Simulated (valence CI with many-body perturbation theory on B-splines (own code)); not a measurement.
No30+: key properties

Computed by configuration interaction combined with many-body perturbation theory (CI+MBPT): four valence electrons over a frozen Dirac-Fock core [Xe] 4f14, a basis of 9 s, 9 p, 10 d, 8 f, 5 g, 3 h, 1 i functions for each j, with the one-electron correlation potential Σ1, the two-electron term Σ2, the three-electron term Σ3, Breit, model QED; selected CI, second order for the rest (own B-spline code, finite nucleus).

The last digits are not significant, and no measured levels were compared; by estimate large intervals hold to a few tenths of a per cent, small ones and those within an open d or f shell to about a per cent. Only levels of the ground parity were solved; by the run's estimate the other parity begins above the list, which can be wrong where configurations are misplaced.

Levels are named by their leading jj configuration (3d3/2^4 stands for four electrons in 3d with j = 3/2), which in mixed levels can hold well under half, so a name can repeat and another be missing.

Rates and lifetimes use the calculated energies. Strong lines usually hold to 10 to 20 %, long lifetimes can be off by a factor of two.

Problem. What is the ground level?

Solution. (5d3/2^4) J=0, composition 60 % 5d4 3P + 25 % 5d4 5D + 14 % 5d4 1S.

Problem. Name the longest-lived excited levels whose lifetime is computed, and their main decay.

Solution. (5d3/2^3 5d5/2) J=3 at 194290 cm⁻¹ lives 65.6 ms, mostly by M1 to (5d3/2^3 5d5/2) J=4. The lifetime of (5d3/2^3 5d5/2) J=4 is too uncertain to give, and may be longer.

Problem. How well does LS coupling describe the low levels?

Solution. Among the lowest 20 levels the leading LS term, summed over configurations, holds 48 % on average. For single configurations the figures are 48 % in LS and 98 % in jj coupling. Terms mix most in the J = 4 level at 182800 cm⁻¹, where the leading one holds 28 %.

Problem. What is the ionisation energy?

Solution. 935.45 eV; NIST lists 934 ± 4 eV (theoretical).

Timing: the run behind this needed 2.3 min of wall time on one thread of Arm Neoverse V2. The host was shared with other jobs.
